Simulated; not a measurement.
A set of 12 reactions (ligand exchange), with CCSD(T)/CBS values in kJ/mol:

```csv
reaction,ΔE
`NC1=C[SiH]1[SiH3]` + `CC(=N)O` → `C/C(O)=N\[SiH3]` + `NC1=C[SiH2]1`,-39.9
`NC([SiH3])[SiH2]O` + H₂Te → `O[SiH2][TeH]` + `NC[SiH3]`,-65.1
`OB(S)Cl` + NH₃ → `NB(S)Cl` + H₂O,13.4
`[SiH3][CH2][SnH2][Cl]` + `OB(O)F` → `OB(F)O[SiH3]` + `[CH3][SnH2][Cl]`,-84.3
`[CH3][GeH2][Se]C` + `N=CO` → `[CH3][GeH2]/[N]=C\O` + `C[SeH]`,62.9
`B[SiH2][GeH3]` + `CCO` → `BOCC` + `[SiH3][GeH3]`,-165.7
`B[Si](O)(F)F` + `C[SiH2]N` → `BN[SiH2]C` + `O[SiH](F)F`,-172.4
`N[SiH2][O][GeH2][NH2]` + `[NH2][GeH2][NH2]` → `N[SiH2][NH][GeH2][NH2]` + `[NH2][GeH2][OH]`,56.4
`CB(O)[SiH3]` + CH₃NH₂ → `CNB(C)O` + SiH₄,-133.9
`CBB(C)F` + HCl → `CB(F)BCl` + CH₄,-97.9
`[BH2][Al]([CH3])[CH2]C` + `CB[SiH2]S` → `BS[SiH2]BC` + `C[CH2][AlH][CH3]`,-125.8
`CC[SiH2]Br` + `[NH2][AlH2]` → `[AlH2][NH][SiH2]Br` + `CC`,-70.8
```

Calculated with an electronic-structure code (gas phase, PBE0-D4/def2-TZVP geometries, no zero-point term in ΔE). CBS: MP2 limit from def2 TZ/QZ plus the TZ coupled-cluster correction, frozen cores. This one scheme is used for every species. Double bonds are as drawn, so ΔE can hold a change between cis and trans. DFT in def2-TZVPP. Elements past krypton have def2 core potentials. For Br, Ge, Se, Sn, Te outer-core shells are correlated without core-valence functions, which leaves a few kJ/mol of doubt a bond. Scalar relativity is left out up to krypton. One conformer a species, not always the lowest.

Q: Give the mean, mean absolute and largest difference (level minus CCSD(T)/CBS, kJ/mol) for: r2SCAN-D4, PBE0-D4, ωB97X-V, ωB97M-V, B2PLYP, PBE, r2SCAN, PBE0, MP2/def2-TZVPP, CCSD/def2-TZVPP, CCSD(T)/def2-TZVPP, HF/def2-QZVPP, SCS-MP2/def2-QZVPP, HF/CBS(def2). (An estimate is asked.)

A: The calculation gave: 
```
             level  mean  mean absolute  largest
         r2SCAN-D4   0.5            2.1      5.8
           PBE0-D4   3.5            4.0     10.2
           ωB97X-V   1.4            2.4      4.9
           ωB97M-V  -0.5            2.9      6.0
            B2PLYP  -2.7            3.9     -7.9
               PBE   4.2            5.8     15.7
            r2SCAN   0.4            2.1      6.3
              PBE0   3.1            4.3     10.7
    MP2/def2-TZVPP  -3.9            4.3    -10.8
   CCSD/def2-TZVPP   0.3            2.7      5.8
CCSD(T)/def2-TZVPP   0.1            2.1      7.0
     HF/def2-QZVPP  -5.0            9.9    -26.6
SCS-MP2/def2-QZVPP  -3.8            4.2     -9.7
      HF/CBS(def2)  -5.1            9.9    -26.8
```

The largest T1 diagnostic in the set is 0.014, for `BS[SiH2]BC` (customary mark 0.02).

CCSD(T)/CBS is a level of theory with its own doubt, and the functionals carry their triple-zeta basis error, so these figures describe this set and don't rank the functionals.

Wall times of runs on species here (2 to 15 atoms): PBE0-D4/def2-TZVPP single point (48 runs), 0.2 to 8.5 s each on 2 to 4 threads, plus one NVIDIA H100 GPU for 2 of the runs; B97M-V/def2-TZVPP single point (37 runs), 0.55 to 19 s each on 2 to 4 threads; wB97M-V/def2-TZVPP single point (48 runs), 0.55 to 26 s each on 2 to 4 threads, plus one NVIDIA H100 GPU for 2 of the runs; CCSD(T)/def2-QZVPP single point (11 runs), 0.95 s to 9.2 min each on 2 threads, plus one NVIDIA H100 GPU for 2 of the runs; PBE0-D4/def2-TZVP relaxation (48 runs), 0.65 s to 5.4 min each on 2 to 4 threads, plus one NVIDIA H100 GPU for 2 of the runs; PBE0-D4/def2-TZVP vibrational analysis (37 runs), 0.8 s to 7.1 min each on 2 to 4 threads. They ran on various AMD EPYC, Arm Neoverse and Intel Xeon processors (where recorded). Some hosts and some GPUs were shared with other jobs. The program was a development build.
